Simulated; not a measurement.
Neutral meitnerium, configuration [Rn] 5f14 6d7 7s1 7d1 (a chosen configuration; the ground configuration is not known).

Method: Dirac Kohn-Sham, PBE, spin-unpolarised, spherical densities, finite nucleus; open shells fill j = l - 1/2 first; Fermi nuclear charge, rms radius 6.02 fm (estimated from 0.836 A^(1/3) + 0.57 fm); computed with a radial shooting solver on a logarithmic mesh with Libxc functionals.

Energy parts (eV):
part                       energy
total                 -1195940.38
kinetic                1656973.68
electron-nucleus      -3265109.12
Hartree                 430286.74
exchange-correlation    -18091.68

Orbitals (lengths in bohr, moments of r in powers of bohr; <r^-3> diverges for s and p1/2; r(90%) holds 90 % of the orbital's charge):
| orbital | occ. | eigenvalue (eV) | <1/r> | r(90%) | <r^-3> | small-component weight |
|---|---|---|---|---|---|---|
| 1s1/2 | 2 | -177786.7 | 173.6 | 0.0196 | - | 1.92e-01 |
| 2s1/2 | 2 | -35641.34 | 46.05 | 0.0684 | - | 4.71e-02 |
| 2p1/2 | 2 | -34687.61 | 46.52 | 0.0579 | - | 4.76e-02 |
| 2p3/2 | 4 | -25391.67 | 27.83 | 0.0751 | 66680 | 3.67e-02 |
| 3s1/2 | 2 | -9471.880 | 16.25 | 0.167 | - | 1.65e-02 |
| 3p1/2 | 2 | -9007.354 | 16.27 | 0.159 | - | 1.66e-02 |
| 3p3/2 | 4 | -6774.382 | 11.30 | 0.190 | 17880 | 1.33e-02 |
| 3d3/2 | 4 | -6043.619 | 11.20 | 0.168 | 3234 | 1.32e-02 |
| 3d5/2 | 6 | -5648.833 | 10.41 | 0.177 | 2204 | 1.25e-02 |
| 4s1/2 | 2 | -2659.939 | 6.933 | 0.345 | - | 6.37e-03 |
| 4p1/2 | 2 | -2434.530 | 6.852 | 0.343 | - | 6.29e-03 |
| 4p3/2 | 4 | -1805.650 | 5.158 | 0.402 | 5171 | 5.04e-03 |
| 4d3/2 | 4 | -1453.350 | 4.990 | 0.399 | 909.8 | 4.81e-03 |
| 4d5/2 | 6 | -1348.811 | 4.710 | 0.415 | 598.5 | 4.55e-03 |
| 4f5/2 | 6 | -885.6452 | 4.492 | 0.399 | 161.2 | 4.20e-03 |
| 4f7/2 | 8 | -855.2563 | 4.388 | 0.406 | 146.8 | 4.09e-03 |
| 5s1/2 | 2 | -668.8566 | 3.190 | 0.675 | - | 2.36e-03 |
| 5p1/2 | 2 | -569.8481 | 3.086 | 0.693 | - | 2.26e-03 |
| 5p3/2 | 4 | -394.2582 | 2.429 | 0.812 | 1435 | 1.75e-03 |
| 5d3/2 | 4 | -249.7251 | 2.221 | 0.882 | 225.2 | 1.51e-03 |
| 5d5/2 | 6 | -224.4801 | 2.106 | 0.920 | 144.8 | 1.41e-03 |
| 5f5/2 | 6 | -56.9324 | 1.700 | 1.17 | 27.09 | 9.67e-04 |
| 5f7/2 | 8 | -52.0219 | 1.654 | 1.20 | 24.12 | 9.26e-04 |
| 6s1/2 | 2 | -115.9838 | 1.386 | 1.42 | - | 6.58e-04 |
| 6p1/2 | 2 | -82.1517 | 1.270 | 1.54 | - | 5.65e-04 |
| 6p3/2 | 4 | -48.8191 | 0.9832 | 1.91 | 251.3 | 3.76e-04 |
| 6d3/2 | 4 | -12.2870 | 0.7021 | 2.80 | 21.63 | 1.91e-04 |
| 6d5/2 | 3 | -9.9917 | 0.6472 | 3.05 | 12.64 | 1.63e-04 |
| 7s1/2 | 1 | -12.5831 | 0.4942 | 3.75 | - | 9.56e-05 |
| 7d3/2 | 1 | -0.7200 | 0.1144 | 15.3 | 0.2485 | 3.64e-06 |
| 7d5/2 | 0 | -0.6916 | 0.1109 | 15.6 | 0.1716 | 3.54e-06 |

The highest occupied level is 7d3/2 at -0.720 eV. The electron density at the nucleus is 2.675e+07 e/bohr^3. Summed over all electrons, <r^2> = 191.2 bohr^2, which gives a Langevin (diamagnetic) susceptibility term of -151 x 10^-6 cm^3/mol.

The calculation behind this took 0.31 s of wall time on one thread (processor not recorded).
